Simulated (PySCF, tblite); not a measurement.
Isomers of C7H8S. Level: GFN2-xTB in tblite, geometry and Hessian alike; calculated harmonic values, unscaled, isolated species. Errors from tens to a few hundred cm⁻¹ against measured bands are possible. Modes of hydrogen on sulfur can be 10 to 20 % off. One conformer each.

Electronic energies: PBE0/pcSseg-1 single points on the GFN2-xTB geometries (PySCF, gas phase).

| SMILES | electronic energy, lowest = 0 (kJ/mol) |
| --- | --- |
| C=CCC#CC(C)=S | 288.1 |
| C=CCc1cccs1 | 98.0 |
| CSC=C1C=CC=C1 | 138.2 |
| c1csc(C2CC2)c1 | 101.0 |
| C#C[C@]1(C)CCC1=S | 302.6 |
| SCc1ccccc1 | 0.0 |

How do GFN2-xTB zero-point energies change the relative energies?

```
           SMILES  ZPE (kJ/mol)  of it from modes above 1550 cm⁻¹  electronic (kJ/mol)  with ZPE, lowest = 0 (kJ/mol)  lowest mode (cm⁻¹)  rings
       SCc1ccccc1         324.9                             161.7                  0.0                            0.0                  35      1
      C=CCc1cccs1         327.5                             167.1                 98.0                          100.7                 13i      1
   c1csc(C2CC2)c1         332.3                             158.0                101.0                          108.4                  50      2
    CSC=C1C=CC=C1         324.9                             167.2                138.2                          138.2                  58      1
    C=CCC#CC(C)=S         320.2                             169.0                288.1                          283.4                  16      0
C#C[C@]1(C)CCC1=S         325.1                             160.4                302.6                          302.9                  47      1
```

The zero-point energies span 12.1 kJ/mol, from `C=CCC#CC(C)=S` to `c1csc(C2CC2)c1`. Slightly imaginary modes are left out of the zero-point energy: `C=CCc1cccs1` 12.6i cm⁻¹. The order is unchanged.

And how do the electronic energies of GFN2-xTB itself compare?

`SCc1ccccc1` 0.0; `C=CCc1cccs1` 90.6; `c1csc(C2CC2)c1` 56.8; `CSC=C1C=CC=C1` 128.9; `C=CCC#CC(C)=S` 249.6; `C#C[C@]1(C)CCC1=S` 224.6 kJ/mol, lowest = 0. Against the energies above, taken from the same isomer `SCc1ccccc1`, the largest difference is 78.0 kJ/mol.

What do entropy and thermal enthalpy add at 298.15 K and 1 bar (rigid rotor, harmonic oscillator, one conformer each)?

| SMILES | point group | symmetry number | S (J/(mol K)) | H − H(0) (kJ/mol) | ZPE + H − H(0) − TS (kJ/mol) |
| --- | --- | --- | --- | --- | --- |
| SCc1ccccc1 | C1 | 1 | 371.2 | 22.95 | 237.1 |
| CSC=C1C=CC=C1 | Cs | 1 | 381.3 | 24.63 | 235.8 |
| C#C[C@]1(C)CCC1=S | C1 | 1 | 388.8 | 25.89 | 235.1 |

Not tabulated: `C=CCc1cccs1` (lowest mode only 13i cm⁻¹); `c1csc(C2CC2)c1` (point group not settled); `C=CCC#CC(C)=S` (lowest mode only 16 cm⁻¹).

Wall-clock times with 16 atoms in the input, where recorded: PBE0/pcSseg-1 NMR shielding in PySCF (6 runs), 23 to 49 s each. They ran on one thread of Arm Neoverse N1 or Arm Neoverse V2 (where recorded). The times give a sense of scale. Some hosts were shared, so the times are rough.
